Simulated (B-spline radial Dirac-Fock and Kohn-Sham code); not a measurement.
**Bk³⁺: non-radiative channels of the N7 vacancy**

System: berkelium as Bk³⁺, configuration [Rn] 5f8.

These are calculated numbers from an atomic code on a B-spline grid; the model is a relativistic independent-particle model: LDA orbitals of the hole state, radiative multipoles to third order, Auger rates from the Coulomb interaction with a continuum orbital, Dirac-Fock energies. Kinetic energies are configuration averages from the vacuum level; the two-hole energies are estimated from single-hole states.

```
transition  kinetic energy (eV)  width (meV)  share (%)
   N7-O1O6                37.58         4.64        0.7
   N7-O1O7                39.25         42.7        6.8
   N7-O3O4                57.13         53.8        8.5
   N7-O3O5                70.43          121       19.2
   N7-O2O7                116.5         39.1        6.2
   N7-O3P1                140.2         4.65        0.7
   N7-O3P3                181.4         3.93        0.6
   N7-O4O5                184.8         11.1        1.8
   N7-O3O6                192.7         9.23        1.5
   N7-O3O7                194.6         70.2       11.2
   N7-O5O5                197.0         6.73        1.1
   N7-O4P3                296.9         2.11        0.3
   N7-O5P3                308.7         4.44        0.7
   N7-O4O7                310.4         61.3        9.7
   N7-O5O6                320.6         6.74        1.1
   N7-O5O7                322.7         82.5       13.1
   N7-O7P1                391.4         7.55        1.2
   N7-O7P2                417.5         6.57        1.0
   N7-O7P3                432.2         10.4        1.7
   N7-O6O7                444.8         32.3        5.1
   N7-O7O7                446.4         33.7        5.4
```

The listed channels hold 98 % of the non-radiative rate. Summed by principal shells, of 0.629 eV in all: NOO 91.9 %, NOP 8.0 %.
